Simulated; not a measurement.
Values are calculated unless marked as measured or tabulated.
Valence configurations of neutral thorium (all share [Rn]). Level of theory: Dirac Kohn-Sham, PBE, spin-unpolarised, spherical densities, point nucleus; open shells fill j = l - 1/2 first (a radial shooting solver on a logarithmic mesh with Libxc functionals). Energies are relative to 6d2 7s2; eigenvalues in eV.

| valence | E (eV) | e(5f5/2) | e(6d3/2) | e(7p1/2) | e(7s1/2) |
|---|---|---|---|---|---|
| 6d2 7s2 | 0.000 | - | -3.257 | - | -4.332 |
| 5f1 6d1 7s2 | 0.392 | -1.290 | -2.535 | - | -4.027 |
| 6d1.5 7s2 7p0.5 | 0.889 | - | -3.994 | -2.035 | -4.852 |
| 6d2 7s1.5 7p0.5 | 1.350 | - | -3.640 | -1.899 | -4.625 |
| 6d1 7s2 7p1 | 1.961 | - | -4.721 | -2.394 | -5.352 |
| 5f1 6d2 7s1 | 1.963 | -0.466 | -2.027 | - | -3.670 |
| 6d4 | 2.577 | - | -2.065 | - | - |
| 6d2 7s1 7p1 | 2.725 | - | -4.003 | -2.123 | -4.897 |
| 6d2 7s0.5 7p1.5 | 4.124 | - | -4.350 | -2.334 | -5.153 |
| 6d2 7p2 | 5.544 | - | -4.682 | -2.534 | - |

NIST lists [Rn] 6d2 7s2 as the ground configuration; this level of theory agrees among the configurations tried. The energies are those of spherical spin-averaged densities, not of single terms.

Timing: 10 timed runs behind this needed 0.21 to 0.23 s of wall time each (median 0.22 s), on one thread (processor not recorded).
